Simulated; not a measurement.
Spin states of CoF3, started trigonal planar. Each multiplicity (1, 3, 5) was relaxed separately from this start (or a copy with other small noise):

```xyz
4

Co    -0.0010    -0.0101    -0.0260
F      1.7822    -0.0106     0.0042
F     -0.8758     1.6055    -0.0085
F     -0.9054    -1.5847     0.0303
```

Charge 0. Energies are electronic, without zero-point terms. Only these multiplicities were tried. The multiplicity alone is fixed; the spatial state is the one that the search reached.

Results with PBE0/def2-TZVP (unrestricted):

| state | ΔE (kcal/mol) | <S²> | point group | bonding | Hessian |
|---|---|---|---|---|---|
| broken-symmetry M_S = 0 state | 33.6 | 1.78 | D3h | same bonds, trigonal planar | minimum |
| triplet | 22.8 | 2.42 | C2v | same bonds, planar with angles of 107°, 107° and 145° | minimum |
| quintet | 0.0 | 6.01 | D3h | same bonds, trigonal planar | minimum |

- broken-symmetry M_S = 0 state: distances Co1–F2 1.696 Å, Co1–F3 1.696 Å, Co1–F4 1.696 Å; angles at Co1 120, 120, 120°.
- triplet: distances Co1–F2 1.703 Å, Co1–F3 1.700 Å, Co1–F4 1.700 Å; angles at Co1 107, 107, 145°.
- quintet: distances Co1–F2 1.719 Å, Co1–F3 1.719 Å, Co1–F4 1.719 Å; angles at Co1 120, 120, 120°.

broken-symmetry M_S = 0 state: With <S²> = 1.78, this M_S = 0 solution mixes singlet and higher spin states and is not a pure singlet.
triplet: <S²> is 2.42 against 2.00 for a pure state, so the energy is that of a mixture of spin states.
